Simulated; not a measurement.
Pa LXIII, 29 electrons, occupied as [Ar] 3d10 4s1.

Calculated with a radial shooting solver on a logarithmic mesh with Libxc functionals: scalar-relativistic Kohn-Sham, LB94 model potential, spin-polarised, spherical densities, finite nucleus; open shells are filled with parallel spins first (spin-orbit coupling, left out, can overturn this in heavy ions); Fermi nuclear charge, rms radius 5.6995 fm.

Energy parts (hartree):
part                   energy
kinetic            28434.4910
electron-nucleus  -55670.6544
Hartree             3685.0840
(The LB94 potential has no energy functional, so no total or exchange-correlation energy is given.)

Orbitals (lengths in bohr, moments of r in powers of bohr; <r^-3> diverges for s and p1/2; r(90%) holds 90 % of the orbital's charge):
orbital  occ.  eigenvalue (hartree)      <r^2>  <1/r>  r(90%)  <r^-3>
1s up       1             -4304.955  0.0002692  120.4  0.0256       -
1s down     1             -4304.850  0.0002693  120.4  0.0256       -
2s up       1             -916.2743   0.004008  28.44  0.0906       -
2s down     1             -916.2263   0.004009  28.44  0.0906       -
2p up       3             -788.2923   0.003554  23.92  0.0880   45880
2p down     3             -788.2577   0.003554  23.92  0.0880   45880
3s down     1             -328.5728    0.02490  10.67   0.216       -
3s up       1             -328.5625    0.02487  10.68   0.216       -
3p down     3             -292.5500    0.02621  9.414   0.224   11570
3p up       3             -292.5195    0.02617  9.420   0.224   11580
3d down     5             -262.0792    0.02144  8.758   0.209    1313
3d up       5             -262.0661    0.02141  8.762   0.209    1314
4s down     0             -165.4033    0.09348  5.336   0.407       -
4s up       1             -165.1178    0.09363  5.329   0.408       -
4p down     0             -151.6136     0.1013  4.855   0.426    4278
4p up       0             -151.3487     0.1016  4.846   0.427    4262
5s down     0             -99.53782     0.2545  3.197   0.661       -
5s up       0             -99.48039     0.2547  3.197   0.661       -

The highest occupied level is 4s up at -4493.1 eV. The configuration is held as typed, so some empty levels lie below it. Summed over all electrons, <r^2> = 0.5447 bohr^2, which gives a Langevin (diamagnetic) susceptibility term of -0.431 x 10^-6 cm^3/mol. For comparison, the ionisation energy in NIST's Atomic Spectra Database is 4454 eV (semi-empirical). In exact Kohn-Sham theory the highest level is minus the ionisation energy, but local and semilocal functionals leave it too shallow, through self-interaction and a potential that decays too fast; potentials with the right tail come closer. The electron density at the nucleus is 6.287e+06 e/bohr^3 (large components only). The density falls to 0.001 e/bohr^3 at r = 0.68 bohr.

Cost: the calculation behind this took 0.16 s (wall time) on one thread (processor not recorded).
